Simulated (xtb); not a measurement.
Someone wanted the GFN2-xTB equilibrium energy, frequencies and free energy of H5GeSi (the radical H3Si–GeH2, doublet) from xtb.

Input for xtb:
```
$ xtb mol.xyz --gfn 2 --chrg 0 --uhf 1 --hess --json

# file mol.xyz
7

Si    -1.58372457    -0.17169742     0.27512740
Ge     0.80593891     0.04388607    -0.20578757
H     -2.10871995    -1.12504978    -0.65184898
H     -2.15849696     1.16626516     0.00357530
H     -1.72810251    -0.45826388     1.76094438
H      1.43747102    -1.27353369     0.54459536
H      1.27787962     1.08885299     0.89277666
```

Output, abridged:

```
   ID    Z sym.   atoms
    1   14 Si     1
    2   32 Ge     2
    3    1 H      3-7

           -------------------------------------------------
          |                Calculation Setup                |
           -------------------------------------------------

           -------------------------------------------------
          |                 G F N 2 - x T B                 |
           -------------------------------------------------

          ...................................................
          :                      SETUP                      :
          :.................................................:
          :  # basis functions                  25          :
          :  # atomic orbitals                  23          :
          :  # shells                           11          :
          :  # electrons                        13          :
          :  max. iterations                   250          :
          :  Hamiltonian                  GFN2-xTB          :
          :  restarted?                      false          :
          :  GBSA solvation                  false          :
          :  PC potential                    false          :
          :  electronic temp.          300.0000000     K    :
          :  accuracy                    1.0000000          :
          :  -> integral cutoff          0.2500000E+02      :
          :  -> integral neglect         0.1000000E-07      :
          :  -> SCF convergence          0.1000000E-05 Eh   :
          :  -> wf. convergence          0.1000000E-03 e    :
          :  Broyden damping             0.4000000          :
          :  net charge                          0          :
          :  unpaired electrons                  1          :
          ...................................................

 iter      E             dE          RMSdq      gap      omega  full diag
   1     -5.9779892 -0.597799E+01  0.950E+00    4.04       0.0  T
   2     -6.0337018 -0.557126E-01  0.100E+01    1.93       1.0  T
   3     -6.1861511 -0.152449E+00  0.347E+00    3.36       1.0  T
   4     -6.1772652  0.888589E-02  0.249E+00    2.87       1.0  T
   5     -6.1873188 -0.100536E-01  0.809E-01    3.29       1.0  T
   6     -6.1881288 -0.809999E-03  0.335E-01    3.20       1.0  T
   7     -6.1881168  0.119257E-04  0.196E-01    3.19       1.0  T
   8     -6.1881601 -0.432457E-04  0.792E-02    3.18       1.0  T
   9     -6.1881693 -0.925701E-05  0.253E-02    3.17       1.5  T
[...]
         :: total energy              -6.155044571659 Eh    ::
[...]
   ------------------------------------------------------------------------
       1    195.79    -0.64766 ( 99.58%)    -0.65191 (  0.42%)    -0.64768
       2    255.10    -0.50538 ( 99.85%)    -0.57359 (  0.15%)    -0.50548
   ------------------------------------------------------------------------

   temp. (K)  partition function   enthalpy   heat capacity  entropy
                                   cal/mol     cal/K/mol   cal/K/mol   J/K/mol
 298.15  VIB   4.48                 1595.740     12.195      8.332
         ROT  0.363E+05              888.752      2.981     23.846
         INT  0.162E+06             2484.492     15.176     32.178
         TR   0.105E+28             1481.254      4.968     39.867
         TOT                        3965.7459    20.1443    72.0444   301.4338

       T/K    H(0)-H(T)+PV         H(T)/Eh          T*S/Eh         G(T)/Eh
   ------------------------------------------------------------------------
    298.15    0.631982E-02    0.394854E-01    0.342306E-01    0.525477E-02
   ------------------------------------------------------------------------

         :::::::::::::::::::::::::::::::::::::::::::::::::::::
         ::                  THERMODYNAMIC                  ::
         :::::::::::::::::::::::::::::::::::::::::::::::::::::
         :: total free energy          -6.149789802108 Eh   ::
         ::.................................................::
         :: total energy               -6.155044571669 Eh   ::
         :: zero point energy           0.033165574261 Eh   ::
         :: G(RRHO) w/o ZPVE           -0.027910804700 Eh   ::
         :: G(RRHO) contrib.            0.005254769561 Eh   ::
         :::::::::::::::::::::::::::::::::::::::::::::::::::::

           -------------------------------------------------
          | TOTAL ENERGY               -6.155044571669 Eh   |
          | TOTAL ENTHALPY             -6.115559178990 Eh   |
          | TOTAL FREE ENERGY          -6.149789802108 Eh   |
          | GRADIENT NORM               0.039264179413 Eh/α |
          | HOMO-LUMO GAP               3.167150219088 eV   |
           -------------------------------------------------
########################################################################
[WARNING] Runtime exception occurred
-1- hessian_numhess: Hessian on incompletely optimized geometry!
########################################################################

normal termination of xtb
```

**Question.** Diagnose this run.

**Answer.** --hess was run on a geometry that wasn't optimised. The run ends without an error, but with the wrong result: -6.15504 Eh against -6.15919 Eh for the correct input (2.60 kcal/mol). Signs: gap 3.17 eV in place of 3.50 eV; gradient norm 0.039 Eh/bohr in place of 0.000 Eh/bohr. Mend: use --ohess.
```diff
-$ xtb mol.xyz --gfn 2 --chrg 0 --uhf 1 --hess --json
+$ xtb mol.xyz --gfn 2 --chrg 0 --uhf 1 --ohess --json
```
